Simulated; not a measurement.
Pulling the pair apart

The pair of Cl⁻ (SMILES [Cl-], atom 1) and C5H12 (SMILES CC(C)(C)C, atoms 2–18), both closed shells, in one local arrangement (a lower one may exist), relaxed at PBE0-D4/def2-TZVPD:

```
atom    x (Å)    y (Å)    z (Å)
 Cl1  -0.6542   1.9604  -3.1117
  C2   1.3398   0.0795  -0.5831
  C3   0.0405  -0.1213   0.1926
  C4  -0.5391   1.2458   0.5467
  C5   0.3077  -0.9221   1.4634
  C6  -0.9545  -0.8641  -0.6954
  H7   1.1396   0.6548  -1.4932
  H8   2.0755   0.6212   0.0228
  H9   1.7789  -0.8849  -0.8639
 H10  -1.4813   1.1388   1.0967
 H11  -0.7279   1.8139  -0.3702
 H12   0.1565   1.8124   1.1768
 H13  -0.6155  -1.0758   2.0332
 H14   1.0208  -0.4028   2.1133
 H15   0.7246  -1.9076   1.2274
 H16  -1.9057  -1.0162  -0.1720
 H17  -0.5644  -1.8487  -0.9786
 H18  -1.1408  -0.2831  -1.6048
```

C5H12 is shifted rigidly along the line between the mean atom positions of the two fragments (negative: closer). Counterpoise interaction energies in kJ/mol. Computed with an electronic-structure code (basis: def2-TZVPPD); correlated methods freeze the cores. B3LYP uses VWN-RPA correlation.

```
shift (Å)  B3LYP-D4  wB97M-V  PBE-D4
    -0.27     -31.7    -29.5   -36.1
     0.00     -37.0    -34.8   -39.9
     0.14     -36.6    -34.5   -39.2
     0.69     -28.7    -26.1   -30.4
     2.75      -9.6     -5.9    -8.9
```

Problem. What does CCSD(T) give at these shifts? (An estimate is asked for; the value comes from the calculation.)

Solution. The calculation gives: -25.9, -31.9, -31.9, -25.0, -5.7 kJ/mol. For zero shift, CCSD(T) at an estimated basis limit (MP2 extrapolated from triple and quadruple zeta, plus CCSD(T) − MP2 in triple zeta) gives -34.8 kJ/mol. These are counterpoise interaction energies, counted from the two frozen fragments.

T1 diagnostic: at most 0.009.

For scale, one of the runs: CCSD(T)/def2-TZVPPD, 440 basis functions, launched by `dft run in.yaml --threads 2 --pin off --events-out ev --progress --plain --max-ram 22528MiB --backend cuda --devices 0, --max-vram 18GiB`. Time: 31 s of wall clock on 2 CPU threads of an AMD EPYC 7R13 and a share of one NVIDIA H100; the host was shared. Peak host memory: 2.3 GiB.
